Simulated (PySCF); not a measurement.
H₆BP, charge -1, doublet, at a GFN2-xTB geometry (a state made from the parent by changing its charge; the spin is typed, not shown lowest) (in this run its highest filled SCF level lies above zero, so its values depend strongly on the basis, on diffuse functions most of all), atoms displaced at random by about 0.03 Å a coordinate. Base run: TPSS/def2-SVP, gradient in PySCF.

Input for PySCF:
```python
from pyscf import gto, scf, dft

mol = gto.Mole()
mol.atom = '''
    B     0.347141    1.098888    0.755067
    H     1.445718    0.996543    1.094321
    H     0.228218    2.005761   -0.062293
    H    -0.430308    1.120170    1.700556
    P    -0.092741   -0.490543   -0.260789
    H     0.264591   -0.114703   -1.773195
    H    -1.424408   -0.310843   -0.661201
    H    -0.600973   -1.487456    0.792344
'''
mol.basis = 'def2-svp'
mol.charge = -1
mol.spin = 1
mol.verbose = 4
mol.build()

mf = dft.UKS(mol)
mf.xc = 'tpss'
mf.kernel()
g = mf.nuc_grad_method()
grad = g.kernel()
```

The coordinate followed is y of atom 5.

Variants of this job, named by their change:

```
change                                                  dE/dx (Eh/bohr)  net force (Eh/bohr)
------------------------------------------------------  ---------------  -------------------
base                                                           0.015493             0.000017
finite difference step (bohr) = 0.2; conv_tol = 1e-11          0.016325                    -
finite difference step (bohr) = 0.01; conv_tol = 1e-11         0.015512                    -
grids.level = 5; grid_response = on                            0.015494             0.000000
grids.level = 5; grid_response = off                           0.015493             0.000002
grids.level = 1; grid_response = on                            0.015512             0.000000
conv_tol = 1e-6                                                0.015495             0.000017
grids.level = 0; grid_response = off                           0.011098             0.010662
density fitting = on                                           0.015460             0.000017
conv_tol = 1e-11                                               0.015492             0.000017
conv_tol = 1e-4                                                0.015577             0.000017
finite difference step (bohr) = 1e-5; conv_tol = 1e-11         0.015510                    -
```

The net force is zero for an exact gradient.

Open shells are given as the SCF converged; they aren't shown to be the lowest states, and a large step between rows can be another state.
